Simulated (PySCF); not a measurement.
Isomers of C7H14.

All values: PBE0/def2-SVPD (PySCF) at GFN2-xTB geometries, gas phase, one conformer each. Core orbitals are frozen in the response; Δα² is half the sum of the squared differences of the principal polarisabilities.

**Question.** Rank by dipole moment, highest first.
A. `[CH3:1][CH2:2][C:3]([CH3:4])=[C:5]([CH3:6])[CH3:7]` with C1–C2–C3–C4 -88° (2,3-dimethyl-2-pentene)
B. `[CH2:1]=[C:2]([CH3:3])[C@H:4]([CH3:5])[CH2:6][CH3:7]` with C1–C2–C4–C5 -125°, C2–C4–C6–C7 -60°
C. `[CH2:1]=[CH:2][CH2:3][C:4]([CH3:5])([CH3:6])[CH3:7]` with C1–C2–C3–C4 116°

**Answer.** B (0.50 D), C (0.33 D), A (0.04 D).

**Question.** Rank by HOMO–LUMO gap, highest first.
A. `[CH3:1][CH2:2][C@@H:3]1[CH2:4][CH2:5][C@@H:6]1[CH3:7]` with C1–C2–C3–C4 -71°, C2–C3–C4–C5 -136°, C3–C4–C5–C6 12°, C4–C5–C6–C7 106°, C2–C3–C6–C5 134°
B. `[CH2:1]=[C:2]([CH3:3])[C@H:4]([CH3:5])[CH2:6][CH3:7]` with C1–C2–C4–C5 -125°, C2–C4–C6–C7 -60° (2,3-dimethyl-1-pentene)
C. `[CH3:1][CH2:2][C:3]([CH3:4])=[C:5]([CH3:6])[CH3:7]` with C1–C2–C3–C4 -88°
D. `[CH3:1]/[CH:2]=[C:3](/[CH3:4])[CH:5]([CH3:6])[CH3:7]` with C2–C3–C5–C6 139°

**Answer.** A (8.80 eV), B (7.60 eV), D (7.26 eV), C (6.84 eV).

All values together:

| SMILES | μ (D) | HOMO (eV) | LUMO (eV) | α (Å³) | Δα (Å³) |
| --- | --- | --- | --- | --- | --- |
| CCC(C)=C(C)C | 0.04 | -6.25 | 0.59 | 12.84 | 4.30 |
| C/C=C(/C)C(C)C | 0.26 | -6.59 | 0.68 | 12.75 | 3.69 |
| C=CCC(C)(C)C | 0.33 | -7.38 | 0.33 | 12.73 | 3.52 |
| C=C(C)[C@H](C)CC | 0.50 | -7.06 | 0.54 | 12.63 | 2.11 |
| CC[C@@H]1CC[C@@H]1C | 0.15 | -8.01 | 0.79 | 12.06 | 2.47 |
| C=C(C)C(C)(C)C | 0.51 | -7.07 | 0.56 | 12.57 | 2.50 |

Conformers: `[CH3:1][CH2:2][C:3]([CH3:4])=[C:5]([CH3:6])[CH3:7]` with C1–C2–C3–C4 -88°; `[CH3:1]/[CH:2]=[C:3](/[CH3:4])[CH:5]([CH3:6])[CH3:7]` with C2–C3–C5–C6 139°; `[CH2:1]=[CH:2][CH2:3][C:4]([CH3:5])([CH3:6])[CH3:7]` with C1–C2–C3–C4 116°; `[CH2:1]=[C:2]([CH3:3])[C@H:4]([CH3:5])[CH2:6][CH3:7]` with C1–C2–C4–C5 -125°, C2–C4–C6–C7 -60°; `[CH3:1][CH2:2][C@@H:3]1[CH2:4][CH2:5][C@@H:6]1[CH3:7]` with C1–C2–C3–C4 -71°, C2–C3–C4–C5 -136°, C3–C4–C5–C6 12°, C4–C5–C6–C7 106°, C2–C3–C6–C5 134°.

Timing: 6 timed runs behind this (TDDFT PBE0/def2-SVPD; inputs of 21 atoms) took 40 s to 2.3 min of wall time each (median 56 s), on one thread of various AMD EPYC, Arm Neoverse and Intel Xeon processors. The hosts were shared with other jobs.
